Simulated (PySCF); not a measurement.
Stepwise substitution at one centre (Sn CH3-C2H5). All species are isolated molecules in the gas phase. One relaxed conformer stands for each flexible species; it need not be the lowest. Strings in code marks are SMILES. In the def2 sets, heavy atoms carry core potentials. All members: neutral, multiplicity 1. Level: TPSSh-D3(BJ)/def2-TZVP // B3LYP-D3(BJ)/def2-SVP (PySCF). Delta-SCF ions had no search for a lower state.  The removal energy is E(N − 1 electrons) − E(N electrons) at the parent's geometry; ε(HOMO) is measured against the vacuum level.

```csv
species,−ε(HOMO) (eV),vertical ionisation energy (Delta-SCF) (eV)
`C[CH2][Sn]([CH2]C)([CH2]C)[CH2]C`,6.36,8.32
`C[CH2][Sn]([CH3])([CH2]C)[CH2]C`,6.39,8.44
"`C[CH2][Sn]([CH3])([CH3])[CH2]C` (C–C–Sn–C torsion -60°, C–Sn–C–C torsion 60°)",6.42,8.51
`C[CH2][Sn]([CH3])([CH3])[CH3]` (C–C–Sn–C torsion 60°),6.55,8.75
`[CH3][Sn]([CH3])([CH3])[CH3]`,6.98,withheld
```

Question: Fit vertical ionisation energy (Delta-SCF) = a + b·x to the 4 complete rows by least squares, with x = −ε(HOMO) in eV. Give a, b and the rms residual, and predict the withheld value.

Answer: Means of the 4 rows: x̄ = 6.43, ȳ = 8.505 eV. Σ(x − x̄)² = 0.021 and Σ(x − x̄)(y − ȳ) = 0.0449, so b = 2.138 and a = ȳ − b·x̄ = -5.242 eV. The rms residual is 0.025 eV. At x = 6.98 the line gives 9.68 eV, outside the range of the fitted rows. The run for `[CH3][Sn]([CH3])([CH3])[CH3]` gave 9.17 eV, so the line is off by 0.51 eV, more than twice the rms residual.

Codes: PySCF.
